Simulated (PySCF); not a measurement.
Isomers of C3H6F3NSi, mass 141.022 u with the commonest isotopes. The calculation used PBE0-D3(BJ)/def2-SVP geometry optimisation, gas phase (PySCF). One conformer each, none proved a minimum here; rigid rotors.

Problem. Order these by dipole moment, largest first.
A. `[CH2:1]=[C:2]([SiH2:3][NH2:4])[C:5]([F:6])([F:7])[F:8]` with C1–C2–Si3–N4 21°, C2–Si3–N4–H 71° and -147°
B. `[F:1][C:2]([F:3])=[C:4]([F:5])[CH2:6][NH:7][SiH3:8]` with C2–C4–C6–N7 -114°, C4–C6–N7–Si8 -79°
C. `[CH2:1]=[N:2][Si@@H:3]([CH3:4])[C:5]([F:6])([F:7])[F:8]` with C1–N2–Si3–C4 125°
D. `[F:1][C:2]([F:3])([F:4])[CH2:5]/[CH:6]=[N:7]\[SiH3:8]` with C2–C5–C6–N7 135°

Solution. A (3.40 D), C (3.12 D), D (1.62 D), B (1.45 D).

Problem. Order these by out-of-plane moment Σ m c² = (Ia + Ib − Ic)/2, smallest first.
A. `[F:1][C:2]([F:3])=[C:4]([F:5])[CH2:6][NH:7][SiH3:8]` with C2–C4–C6–N7 -114°, C4–C6–N7–Si8 -79°
B. `[F:1][C:2]([F:3])([F:4])[CH2:5]/[CH:6]=[N:7]\[SiH3:8]` with C2–C5–C6–N7 135°
C. `[NH2:1][SiH2:2][CH2:3][C:4]([F:5])=[C:6]([F:7])[F:8]` with H–N1–Si2–C3 -62° and 158°, N1–Si2–C3–C4 52°, Si2–C3–C4–F5 58°
D. `[CH2:1]=[N:2][Si@@H:3]([CH3:4])[C:5]([F:6])([F:7])[F:8]` with C1–N2–Si3–C4 125°
E. `[F:1][C:2]([F:3])([F:4])[CH2:5]/[CH:6]=[N:7]/[SiH3:8]` with C2–C5–C6–N7 132°
F. `[CH2:1]=[C:2]([SiH2:3][NH2:4])[C:5]([F:6])([F:7])[F:8]` with C1–C2–Si3–N4 21°, C2–Si3–N4–H 71° and -147°

Solution. A (22.35 u·Å²), B (50.45 u·Å²), F (50.81 u·Å²), E (52.46 u·Å²), D (58.46 u·Å²), C (72.01 u·Å²).

Problem. Order these by rotational constant B, smallest first.
A. `[CH2:1]=[C:2]([SiH2:3][NH2:4])[C:5]([F:6])([F:7])[F:8]` with C1–C2–Si3–N4 21°, C2–Si3–N4–H 71° and -147°
B. `[CH2:1]=[N:2][Si@@H:3]([CH3:4])[C:5]([F:6])([F:7])[F:8]` with C1–N2–Si3–C4 125°
C. `[F:1][C:2]([F:3])=[C:4]([F:5])[CH2:6][NH:7][SiH3:8]` with C2–C4–C6–N7 -114°, C4–C6–N7–Si8 -79°
D. `[NH2:1][SiH2:2][CH2:3][C:4]([F:5])=[C:6]([F:7])[F:8]` with H–N1–Si2–C3 -62° and 158°, N1–Si2–C3–C4 52°, Si2–C3–C4–F5 58°
E. `[F:1][C:2]([F:3])([F:4])[CH2:5]/[CH:6]=[N:7]/[SiH3:8]` with C2–C5–C6–N7 132°
F. `[F:1][C:2]([F:3])([F:4])[CH2:5]/[CH:6]=[N:7]\[SiH3:8]` with C2–C5–C6–N7 135°

Solution. E (656.5 MHz), F (757.9 MHz), C (817.7 MHz), D (957.2 MHz), A (1068 MHz), B (1293 MHz).

| SMILES | point group | Ia (u·Å²) | Ib (u·Å²) | Ic (u·Å²) | κ | μa (D) | μb (D) | μc (D) |
| --- | --- | --- | --- | --- | --- | --- | --- | --- |
| FC(F)=C(F)CN[SiH3] | C1 | 136.80 | 618.05 | 710.14 | -0.93 | 0.05 | 1.45 | 0.05 |
| C=N[Si@@H](C)C(F)(F)F | C1 | 220.53 | 390.82 | 494.42 | -0.57 | 2.74 | 0.94 | 1.15 |
| FC(F)(F)C/C=N\[SiH3] | C1 | 132.93 | 666.83 | 698.85 | -0.98 | 0.36 | 0.49 | 1.50 |
| C=C([SiH2]N)C(F)(F)F | C1 | 165.17 | 473.21 | 536.76 | -0.88 | 3.12 | 1.28 | 0.48 |
| N[SiH2]CC(F)=C(F)F | C1 | 186.71 | 527.99 | 570.67 | -0.92 | 1.36 | 0.69 | 0.28 |
| FC(F)(F)C/C=N/[SiH3] | C1 | 110.32 | 769.80 | 775.21 | -1.00 | 0.73 | 0.38 | 1.23 |

Time and hardware: 6 timed runs behind this (PBE0-D3(BJ)/def2-SVP geometry optimisation; inputs of 14 atoms) needed 75 s to 7 min of wall time each (median 2.7 min), on one thread of various Arm Neoverse and Intel Xeon processors. The hosts were shared, so the times are rough.
